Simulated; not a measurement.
Gas-phase reaction (SMILES): N[SiH2]N + H+ -> N[SiH2][NH3+]; protonation at N, whose ΔH is minus the proton affinity.

Geometries: B3LYP-D3(BJ)/def2-TZVP minima from the program, one conformer each, not searched for the lowest. Correlated levels leave the core frozen unless marked. Spin-orbit coupling is left out. Non-relativistic. CBS marks a two-point X^-3 extrapolation of the correlation energy; Hartree-Fock from the larger set. Thermal terms are rigid-rotor harmonic-oscillator values from B3LYP-D3(BJ) frequencies at 298.15 K and 1 atm. 1 Eh = 627.5095 kcal/mol. The proton has no electrons: its energy is zero and its thermal terms are those of translation.

| species | E, CCSD(T)/CBS(cc-pV(T+d)Z,cc-pV(Q+d)Z) (Eh) | E, r2SCAN-D4/def2-TZVPD (unnamed code + dftd4) (Eh) | H - E (Eh) |
|---|---|---|---|
| N[SiH2]N | -402.14213 | -402.63178 | 0.07538 |
| H+ | 0.00000 | 0.00000 | 0.00236 |
| N[SiH2][NH3+] | -402.49810 | -402.98843 | 0.09021 |

Problem. Work out ΔE and ΔH at 298.15 K at the first level, then ΔH at the second.

Solution. 
1. ΔE = [(-402.49810)] - [(-402.14213) + (0.00000)] = -0.35597 Eh = -223.4 kcal/mol at CCSD(T)/CBS(cc-pV(T+d)Z,cc-pV(Q+d)Z).
2. The terms H - E add up to 0.01247 Eh, so ΔH = (-0.35597 + (0.01247))×627.5095 = -215.5 kcal/mol.
3. At r2SCAN-D4/def2-TZVPD the same steps give ΔE = -223.8 and ΔH = -216.0 kcal/mol, a shift of -0.4 from the first level (taken before rounding).
4. These values are not checked against measurement here, since the tables used lack a sound gas-phase enthalpy of formation for at least one species, or one in the same ion convention.
